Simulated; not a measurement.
`[CH3][Ge]([F])([F])[F]` and `C[O][Ge]([F])([F])[F]` differ in one atom or group.

PBE0-D4/def2-TZVP geometries, multiplicity 1. Each molecule was computed in one conformer, which needn't be the lowest.

Scalar relativity is left out up to krypton.

| property | `[CH3][Ge]([F])([F])[F]` |
| --- | --- |
| LUMO energy (PBE/def2-TZVPP) / eV | -1.23 |
| LUMO energy (PBE0/def2-TZVPP) / eV | -0.16 |
| LUMO energy (ωB97M-V/def2-TZVPP) / eV | 1.67 |
| HOMO energy (B3LYP/def2-TZVPP) / eV | -10.28 |
| HOMO energy (PBE/def2-TZVPP) / eV | -8.92 |
| HOMO energy (PBE0/def2-TZVPP) / eV | -10.52 |

Give the same properties after the change, and the shifts. (Estimate.)

The calculation gave: 
```csv
property,`C[O][Ge]([F])([F])[F]`,shift
LUMO energy (PBE/def2-TZVPP) / eV,-2.18,-0.95
LUMO energy (PBE0/def2-TZVPP) / eV,-1.03,-0.87
LUMO energy (ωB97M-V/def2-TZVPP) / eV,1.07,-0.60
HOMO energy (B3LYP/def2-TZVPP) / eV,-9.14,1.14
HOMO energy (PBE/def2-TZVPP) / eV,-7.68,1.24
HOMO energy (PBE0/def2-TZVPP) / eV,-9.39,1.13
```

With PBE0 the HOMO rises by 1.13 eV and the LUMO falls by 0.87 eV, so the gap narrows by about 2.00 eV. PBE moves the HOMO by 1.24 eV and ωB97M-V by 0.98 eV.

B3LYP here is the variant with VWN-RPA as its local correlation; programs differ in this.

Positive LUMOs are unbound, so they and the gaps depend on the basis.

Wall-clock times of runs on species here (8 to 9 atoms): PBE0-D4/def2-TZVPP single point (2 runs), 0.95 to 24 s each on 2 to 4 threads; PBE0-D4/def2-TZVP relaxation (2 runs), 5.5 s to 2.1 min each on 2 to 4 threads, plus one NVIDIA H100 GPU for one of the runs. The processor was AMD EPYC 9R45 (where recorded). Some hosts and some GPUs were shared, so the times are rough. The program was a development build.
